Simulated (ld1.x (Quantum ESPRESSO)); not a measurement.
# Scattering properties, RRKJ potential for germanium

```json
{"Element": "Ge", "Generator": "ld1.x (Quantum ESPRESSO) 7.5", "Type": "norm-conserving RRKJ (Kleinman–Bylander form)", "Functional": "LDA (PZ)", "Relativity": "scalar-relativistic", "Frozen core": "[Ar]", "Valence charge": "14", "Reference configuration": "3d10 4s2 4p1 (charge +1)", "Partial waves": "4p (bound): rc 0.75 bohr; 3d (bound): rc 1.35 bohr; 4s (bound): rc 1.50 bohr", "Local potential": "the s channel", "Core correction": "a·sin(br)/r model core inside 0.35 bohr", "rho0": "0.001"}
```

The phase is arctan(r·u′/u) with u = r·R(r), unwrapped; energies in Ry, scanned from -5 to 5 Ry. A pole is an energy at which the radial function vanishes at the test radius. The pseudo phase is shifted by a multiple of π to meet the all-electron one at the reference energy, and phase errors are pseudo minus all-electron; the curves can meet again beyond the range given. Levels narrower than the energy grid can be missing from the lists of poles.

| channel | radius (bohr) | reference energy (Ry) | poles, all-electron | poles, pseudo | unbroken range about the reference energy with phases within 0.05 rad | phase error 1 Ry above the reference energy (rad) |
| --- | --- | --- | --- | --- | --- | --- |
| s | 1.65 | -1.48 | 4.82 | 4.92 | not even at the reference energy | +0.761 |
| p | 1.65 | -0.84 | none | -0.19 | not even at the reference energy | -2.486 |
| d | 1.65 | -2.84 | -2.52 | -1.40 | not even at the reference energy | -2.315 |

A Bessel basis up to 400 Ry misses an occupied level by 1.13 Ry, so cutoffs and ghosts were not judged. The potential misses its own reference levels by up to 14.5 eV, so it is not fit for use. The 4p radius (0.75 bohr) lies inside the outermost node of the all-electron wave (0.82 bohr), which a nodeless pseudo-wave cannot match soundly.

Phases in the s channel:

| E (Ry) | all-electron | pseudo |
| --- | --- | --- |
| -5.00 | 1.182 | 1.226 |
| -4.48 | 1.139 | 1.197 |
| -3.96 | 1.084 | 1.161 |
| -3.44 | 1.007 | 1.116 |
| -2.92 | 0.896 | 1.055 |
| -2.40 | 0.726 | 0.970 |
| -1.88 | 0.453 | 0.846 |
| -1.36 | 0.038 | 0.653 |
| -0.84 | -0.440 | 0.344 |
| -0.32 | -0.813 | -0.100 |
| 0.20 | -1.051 | -0.562 |
| 0.72 | -1.201 | -0.897 |
| 1.24 | -1.301 | -1.108 |
| 1.76 | -1.371 | -1.244 |
| 2.28 | -1.424 | -1.337 |
| 2.80 | -1.466 | -1.405 |
| 3.32 | -1.499 | -1.458 |
| 3.84 | -1.527 | -1.500 |
| 4.36 | -1.552 | -1.536 |
| 4.88 | -1.573 | -1.568 |

Timing: the calculation behind this took 5 s (wall time) on one thread (processor not recorded).
